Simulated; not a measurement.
Basis sets compared for GeHEt3 (C6H16Ge). Total charge 0; singlet. Geometry PBE-D4/def2-SVP. The program on 4 threads of Arm Neoverse V1 on a shared host; times are rough, and most runs start from earlier orbitals.

Cartesian coordinates in Å:
```
C -0.549 -0.862 -1.614
C 0.469 -0.978 -2.753
C -1.376 0.426 1.255
C -2.644 1.113 0.738
C 1.693 -0.510 0.717
C 2.296 0.349 1.832
Ge 0.061 0.263 -0.100
H 0.402 1.691 -0.643
H -1.506 -0.437 -1.985
H -0.797 -1.864 -1.202
H 0.092 -1.607 -3.587
H 0.719 0.016 -3.180
H 1.422 -1.431 -2.411
H -0.958 0.977 2.124
H -1.602 -0.599 1.621
H -3.424 1.193 1.524
H -2.433 2.143 0.380
H -3.095 0.561 -0.112
H 2.432 -0.672 -0.096
H 1.426 -1.521 1.096
H 3.212 -0.109 2.263
H 2.577 1.358 1.464
H 1.584 0.498 2.671
```

Another isomer (singlet) lies 0.50 eV lower at PBE0-D4/def2-TZVP; other spin states weren't run for this one.

Binding counts from free atoms (C triplet, Ge triplet, H doublet) in the same basis, without a counterpoise term.

```tsv
level	functions	energy (Eh)	HOMO (eV)	LUMO (eV)	binding per atom (eV)	wall time
PBE-D4/def2-SVP	196	-2314.1963	-6.34	0.84	3.99	3.4 s
PBE0-D4/def2-SVP	196	-2314.3090	-7.59	1.68	3.96	6 s
```

Problem. Estimate the rows for PBE-D4/def2-TZVP (with forces), PBE0-D4/def2-TZVP.

Solution. 
```json
{"level": "PBE-D4/def2-TZVP (with forces)", "functions": "330", "energy (Eh)": "-2314.7176", "HOMO (eV)": "-6.39", "LUMO (eV)": "0.31", "binding per atom (eV)": "3.96", "wall time": "7.5 s"}
{"level": "PBE0-D4/def2-TZVP", "functions": "330", "energy (Eh)": "-2314.8210", "HOMO (eV)": "-7.59", "LUMO (eV)": "1.09", "binding per atom (eV)": "3.92", "wall time": "14 s"}
```
